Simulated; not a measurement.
Values are calculated unless marked as measured or tabulated.
All-electron atom: Sn+ in [Kr] 4d10 5s2 5p1. Level of theory: scalar-relativistic Kohn-Sham, LDA (Slater exchange, Perdew-Wang correlation), spin-polarised, spherical densities, finite nucleus; open shells are filled with parallel spins first (spin-orbit coupling, left out, can overturn this in heavy ions); Fermi nuclear charge, rms radius 4.6519 fm (a radial shooting solver on a logarithmic mesh with Libxc functionals).

Normalised radial functions P(r) = r R(r), r in bohr:

r,5s down,6s up
0.003508,0.0523,0.0216
0.00558,0.0716,0.0295
0.008946,0.0910,0.0375
0.01423,0.0990,0.0408
0.02281,0.0756,0.0312
0.03628,0.0002,0.0001
0.0577,-0.1128,-0.0465
0.0925,-0.1567,-0.0646
0.1471,0.0109,0.0047
0.2358,0.2367,0.0975
0.3751,0.0374,0.0141
0.6014,-0.3626,-0.1488
0.9564,-0.0413,-0.0049
1.521,0.6315,0.2542
2.439,0.6830,0.1075
3.878,0.2710,-0.3538
6.218,0.0328,-0.4484
9.889,0.0008,-0.1588
15.85,0.0000,-0.0136

5s down: eigenvalue -17.805 eV, 4 radial nodes at r = 0.0363, 0.144, 0.390, 0.983 bohr, <r> = 2.29 bohr, 90 % of the charge inside 3.37 bohr. 6s up (empty): eigenvalue -4.318 eV, 5 radial nodes at r = 0.0363, 0.144, 0.388, 0.964, 2.73 bohr, <r> = 5.80 bohr, 90 % of the charge inside 8.38 bohr.

Timing: the run behind this took 0.23 s on one thread (processor not recorded).
